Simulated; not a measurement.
Trial structure: S3Si2, start arrangement: trigonal bipyramid, atoms in the order Si-S-S-Si-S.

```xyz
5

Si     1.2611     0.0000     0.0000
S     -0.6305     1.0921     0.0000
S     -0.6305    -1.0921     0.0000
Si     0.0000     0.0000     1.7911
S      0.0000     0.0000    -1.7911
```
Charge 0, spin multiplicity 1.

Q: Where does a relaxation with PBE-D3(BJ)/def2-TZVP, restricted take it?

A: After 16 energy evaluations the energy has fallen by 117.7 kcal/mol and the atoms rearrange to a network that is three-dimensional, 7 bonds (1 S with 1 neighbour, 2 S with 3 neighbours, 1 Si with 3 neighbours, 1 Si with 4 neighbours). Against the start: No longer counted as bonds: S2–S5 (2.19 → 3.88 Å), S3–S5 (2.19 → 3.88 Å). The end point (Cs): minimum.

Final geometry:
Bonds (Å): Si1–S2 2.402, Si1–S3 2.402, Si1–Si4 2.322, Si1–S5 1.963, S2–S3 2.098, S2–Si4 2.342, S3–Si4 2.342; angles (°): S2–Si1–S3 51.8, S2–Si1–Si4 59.4, S2–Si1–S5 125.2, S3–Si1–Si4 59.4, S3–Si1–S5 125.2, Si4–Si1–S5 174.6, Si1–S2–S3 64.1, Si1–S2–Si4 58.6, S3–S2–Si4 63.4, Si1–S3–S2 64.1, Si1–S3–Si4 58.6, S2–S3–Si4 63.4, Si1–Si4–S2 62.0, Si1–Si4–S3 62.0, S2–Si4–S3 53.2.

Another start of this set ends 19.2 kcal/mol lower at this level (planar, 5 bonds (3 S with 2 neighbours, 2 Si with 2 neighbours); C2v). The multiplicity was held at 1; other spin states were not compared, and one may lie lower. Bonds are judged by distance (1.2 times the sum of covalent radii, 1.32 for bridging hydrogen, 1.5 where pieces are held stiffly; atoms across a flat four-ring of two O, N, S or halogen bridges, and doubly bridged s-block atoms, are not joined).
